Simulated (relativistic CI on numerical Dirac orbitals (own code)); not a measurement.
**Inner-shell lines of Ag32+**

Method of calculation: Dirac-Coulomb-Breit CI, orbitals from a KLI potential per configuration, QED by a radiative potential, unscaled Slater integrals (own radial code, finite nucleus).

CI space (outside the closed core 1s2 2s2): 2p6 3s2 3p3, 2p5 3s2 3p3 3d, 2p5 3s2 3p3 4s, 2p5 3s2 3p3 4d, 2p6 3s 3p4, 2p5 3s 3p4 4s. Levels of other configurations are missing.

The table holds the strongest lines. The upper levels have an inner-shell vacancy. Auger decay, open to those above the ionisation limit, is not computed, and radiative decays to configurations outside the model are missing too. Absolute energies can be off by a few tenths of a per cent, so close lines can change order. LS names give the leading component, which can be well under half, for lower levels too. Brackets number the levels in order of energy.

| λ (Å) | Upper | Lower | A (s⁻¹) | gA (s⁻¹) |
| --- | --- | --- | --- | --- |
| 3.84206 | 2p5 3s2 3p3 3d 2F_7/2 [98] | 2p6 3s2 3p3 2D°_5/2 [3] | 6.27e+13 | 5.02e+14 |
| 3.83534 | 2p5 3s2 3p3 3d 2D_5/2 [138] | 2p6 3s2 3p3 2P°_3/2 [5] | 2.19e+14 | 1.31e+15 |
| 3.83532 | 2p5 3s2 3p3 3d 4P_5/2 [97] | 2p6 3s2 3p3 2D°_3/2 [2] | 1.24e+14 | 7.47e+14 |
| 3.83467 | 2p5 3s2 3p3 3d 2F_7/2 [106] | 2p6 3s2 3p3 2D°_5/2 [3] | 8.23e+13 | 6.58e+14 |
| 3.83294 | 2p5 3s2 3p3 3d 2P_1/2 [116] | 2p6 3s2 3p3 2P°_1/2 [4] | 2.19e+14 | 4.38e+14 |
| 3.83253 | 2p5 3s2 3p3 3d 2D_5/2 [107] | 2p6 3s2 3p3 2D°_5/2 [3] | 8.44e+13 | 5.07e+14 |
| 3.83057 | 2p5 3s2 3p3 3d 2P_3/2 [108] | 2p6 3s2 3p3 2D°_5/2 [3] | 1.20e+14 | 4.80e+14 |
| 3.82888 | 2p5 3s2 3p3 3d 2D_5/2 [109] | 2p6 3s2 3p3 2D°_5/2 [3] | 1.00e+14 | 6.00e+14 |
| 3.82505 | 2p5 3s2 3p3 3d 2F_7/2 [113] | 2p6 3s2 3p3 2D°_5/2 [3] | 9.99e+13 | 8.00e+14 |
| 3.82473 | 2p5 3s2 3p3 3d 2D_3/2 [141] | 2p6 3s2 3p3 2P°_3/2 [5] | 1.71e+14 | 6.85e+14 |
| 3.66316 | 2p5 3s2 3p3 3d 2D_5/2 [175] | 2p6 3s2 3p3 2D°_5/2 [3] | 9.01e+13 | 5.41e+14 |
| 3.65952 | 2p5 3s2 3p3 3d 4P_5/2 [150] | 2p6 3s2 3p3 2P°_3/2 [1] | 1.20e+14 | 7.21e+14 |
| 3.65782 | 2p5 3s2 3p3 3d 2F_7/2 [178] | 2p6 3s2 3p3 2D°_5/2 [3] | 1.25e+14 | 9.96e+14 |
| 3.65463 | 2p5 3s2 3p3 3d 4P_3/2 [154] | 2p6 3s2 3p3 2P°_3/2 [1] | 1.25e+14 | 4.99e+14 |
| 3.65292 | 2p5 3s2 3p3 3d 2D_3/2 [192] | 2p6 3s2 3p3 2P°_1/2 [4] | 1.21e+14 | 4.86e+14 |
| 3.64612 | 2p5 3s2 3p3 3d 2G_7/2 [190] | 2p6 3s2 3p3 2D°_5/2 [3] | 5.51e+13 | 4.41e+14 |
| 3.64273 | 2p5 3s2 3p3 3d 2P_3/2 [213] | 2p6 3s2 3p3 2P°_3/2 [5] | 1.29e+14 | 5.14e+14 |
| 3.6399 | 2p5 3s2 3p3 3d 2D_5/2 [214] | 2p6 3s2 3p3 2P°_3/2 [5] | 1.41e+14 | 8.43e+14 |
| 3.63677 | 2p5 3s2 3p3 3d 2D_5/2 [194] | 2p6 3s2 3p3 2D°_5/2 [3] | 8.78e+13 | 5.27e+14 |
| 3.04782 | 2p5 3s2 3p3 4d 2F_7/2 [338] | 2p6 3s2 3p3 2D°_5/2 [3] | 5.79e+13 | 4.63e+14 |

The calculation behind this took 0.64 s of wall time on one thread (processor not recorded).
